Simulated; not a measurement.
Cu3+, configuration [Ar] 3d6 4d2 (not the ground configuration).

Method: scalar-relativistic Kohn-Sham, LDA (Slater exchange, Perdew-Wang correlation), spin-polarised, spherical densities, point nucleus; open shells are filled with parallel spins first; computed with a radial shooting solver on a logarithmic mesh with Libxc functionals.

Energy parts (eV):
| part | energy |
|---|---|
| total | -44811.552 |
| kinetic | 45466.969 |
| electron-nucleus | -106169.556 |
| Hartree | 17592.938 |
| exchange-correlation | -1701.903 |

Orbitals (lengths in bohr, moments of r in powers of bohr; <r^-3> diverges for s and p1/2):
orbital  occ.  eigenvalue (eV)       <r^4>  <r^-3>
1s up       1        -8908.535  0.00003458       -
1s down     1        -8908.495  0.00003457       -
2s up       1        -1139.187    0.007479       -
2s down     1        -1135.868    0.007427       -
2p up       3        -994.6597    0.005570   703.2
2p down     3        -992.1057    0.005518   705.7
3s up       1        -188.3599      0.4842       -
3s down     1        -182.7451      0.4947       -
3p up       3        -145.3906      0.6047   98.48
3p down     3        -139.8749      0.6235   96.72
3d up       5         -75.6403       1.114   10.66
3d down     1         -70.1086       1.211   10.39
4d up       2         -21.8020       110.1   1.116
4d down     0         -19.0258       141.6   1.029

The highest occupied level is 4d up at -21.802 eV. The density falls to 0.001 e/bohr^3 at r = 4.22 bohr. Summed over all electrons, <r^2> = 26.56 bohr^2, which gives a Langevin (diamagnetic) susceptibility term of -21 x 10^-6 cm^3/mol. Spin moment in Bohr magnetons: 6.

The run behind this needed 0.14 s of wall time on one thread (processor not recorded).
